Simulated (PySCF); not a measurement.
At²⁺: excitation energy

At²⁺ [Xe] 4f14 5d10 6s2 6p3 (4S) → At²⁺ [Xe] 4f14 5d10 6s2 6p2 6d1 (high-spin determinant), as a difference of total energies. Computed with PySCF 2.14 in aug-cc-pVQZ-PP with ECP60MDF (7s7p5d3f2g, 92 functions), with a scalar-relativistic core potential. Correlated levels: valence: 5s2 5p6 5d10 frozen. The calculations carry no spin-orbit coupling.

```
           method  excitation energy (eV)
              UHF                  14.291
              LDA                  13.580
              PBE                  13.431
             PBE0                  13.754
            B3LYP                  13.628
             BP86                  13.469
    MP2 (valence)                  14.096
SCS-MP2 (valence)                  14.122
```

Problem. How much does correlation contribute at MP2 (valence)?

Solution. 14.096 − (14.291) = -0.195 eV, measured against UHF.

Spin-orbit coupling is strong in these open shells (close to jj coupling). The scalar numbers leave it out and a first-order estimate fails, so it can dominate the gap to the real levels.

The promoted electron is Rydberg-like, and one or two diffuse shells describe it only roughly, which tends to raise the upper state.

One determinant can mix LS terms or lose the atom's symmetry, so its energy needn't be that of a pure term.
